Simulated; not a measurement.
The numbers below are computed, except where a source is named.
Task: The meitnerium ion Mt21+ is in [Hg] 5f(5/2: 6, 7/2: 2). Code: a radial shooting solver on a logarithmic mesh with Libxc functionals. Model: Dirac Kohn-Sham, PBE, spin-unpolarised, spherical densities, finite nucleus; Fermi nuclear charge, rms radius of each element as measured or else 0.836 A^(1/3) + 0.57 fm. Sub-shells are occupied by j as written (lower j first in brackets). One electron is removed from 5f5/2, 5f7/2, 5d5/2, 6s1/2 in turn, with full relaxation. Which removal costs least, and what does each cost?

Result: 5f7/2 499.14 eV; 5f5/2 505.87 eV; 6s1/2 530.97 eV; 5d5/2 685.29 eV. The 5f7/2 electron leaves first.

Timing: 5 timed runs behind this needed 0.19 to 0.22 s of wall time each (median 0.2 s), on one thread (processor not recorded).
